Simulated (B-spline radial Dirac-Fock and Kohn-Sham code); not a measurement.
# The M4-N45N45 Auger spectrum of Lr³⁺

System: lawrencium as Lr³⁺, [Rn] 5f12 7s2 (an excited configuration).

Model: relaxed Dirac-Fock hole states (ΔSCF) with Breit and QED corrections and a finite nucleus. Program: a B-spline atomic structure program. The two-hole levels come from diagonalising the Coulomb interaction among the jj configurations; intensities are independent-particle Coulomb rates. Kinetic energies are from the vacuum level. The model has no electron correlation. Open outer shells are spectators and are not coupled to the holes.

| kinetic energy (eV) | J | leading jj holes (weight) | leading LS term (weight) | intensity (%) |
| --- | --- | --- | --- | --- |
| 2679.9 | 0 | N4N4 (1.00) | ³P0 (0.54) | 8.5 |
| 2693.8 | 2 | N4N4 (1.00) | ³F2 (0.63) | 25.8 |
| 2766.2 | 4 | N4N5 (1.00) | ¹G4 (0.84) | 28.6 |
| 2767.1 | 1 | N4N5 (1.00) | ³P1 (1.00) | 8.9 |
| 2769.4 | 2 | N4N5 (1.00) | ³P2 (0.51) | 13.3 |
| 2775.0 | 3 | N4N5 (1.00) | ³F3 (1.00) | 14.3 |
| 2834.9 | 0 | N5N5 (1.00) | ¹S0 (0.54) | 0.1 |
| 2846.7 | 2 | N5N5 (1.00) | ¹D2 (0.48) | 0.4 |
| 2851.6 | 4 | N5N5 (1.00) | ³F4 (0.84) | 0.2 |

The strongest line, by its leading LS label ¹G4, lies at 2766.2 eV. The mean weight of the leading component is 1.00 in jj and 0.71 in LS coupling, so jj labels describe these levels better.

Values without a named source are computed, but for edge energies of neutral atoms, which are taken from tables.
